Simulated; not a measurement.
Geometry (Å), basis def2-TZVPD:
```xyz
10

C     -1.50947     0.13526    -0.02955
C     -0.14240    -0.47916    -0.10549
C      1.02416     0.26214    -0.58560
O      0.83827     0.01922     0.81227
H     -2.05694    -0.25112     0.83256
H     -2.08462    -0.10002    -0.92820
H     -1.43878     1.21923     0.06660
H     -0.11999    -1.56215    -0.21073
H      0.90407     1.29704    -0.89351
H      1.85635    -0.26619    -1.04106
```

Output of a run of the program:

```
WARN dft: RAYON_NUM_THREADS=4 ignored (pool sized by the plan → 4); use --threads N
Functional definition: wB97M-V
integrals: 0.13 GiB planned
1012 factors; their error is unknown
integrals: 0.16 GiB planned
409 factors; integrals over basis functions are off by at most 1.3e-5 eV
mean field: 1.78 GiB planned
mean field evaluation 1: about -5242.8184 eV, gradient 2.9e1 eV
mean field evaluation 2: about -5244.6293 eV, gradient 2.3e1 eV
mean field evaluation 4: about -5246.9368 eV, gradient 2.0e0 eV
mean field evaluation 8: about -5247.0143 eV, gradient 2.8e-1 eV
mean field evaluation 16: about -5247.0120 eV, gradient 4.1e-2 eV
mean field evaluation 32: about -5247.0126 eV, gradient 2.4e-3 eV
mean field evaluation 64: about -5247.0126 eV, gradient 1.2e-5 eV
mean field -5247.01256643 eV, -192.8241552634 hartree, gradient 7.9e-6 eV, S^2 2.005223; 6 other end points of the search recorded, 0 dependent functions left out
reference -5247.01262050 eV, -192.8241572503 hartree; 17, 15 occupied and 188, 190 virtual orbitals, 1012 factors
Total energy: -5247.01262050 eV, -192.8241572503 hartree
```

Question: Write an input that produces this run.

Answer: Several could match; the one computed here: 
Input:
```yaml
crystal:
  periodic: [false, false, false]
  atoms:
    - {symbol: C, position_ang: [-1.50946924, 0.13525764, -0.02954702]}
    - {symbol: C, position_ang: [-0.14239834, -0.47916042, -0.10548602]}
    - {symbol: C, position_ang: [1.02416038, 0.26214254, -0.58559615]}
    - {symbol: O, position_ang: [0.83826806, 0.01922124, 0.81226500]}
    - {symbol: H, position_ang: [-2.05693779, -0.25112328, 0.83255523]}
    - {symbol: H, position_ang: [-2.08462067, -0.10001904, -0.92820269]}
    - {symbol: H, position_ang: [-1.43877541, 1.21922918, 0.06660483]}
    - {symbol: H, position_ang: [-0.11998649, -1.56214571, -0.21072859]}
    - {symbol: H, position_ang: [0.90406969, 1.29704488, -0.89351414]}
    - {symbol: H, position_ang: [1.85634933, -0.26619438, -1.04105945]}
basis:
  gaussian:
    orbitals: def2-TZVPD
hamiltonian:
  xc: {name: wB97M-V}
magnetization: {spin_polarized: true, initial_magnetization: 2}
```
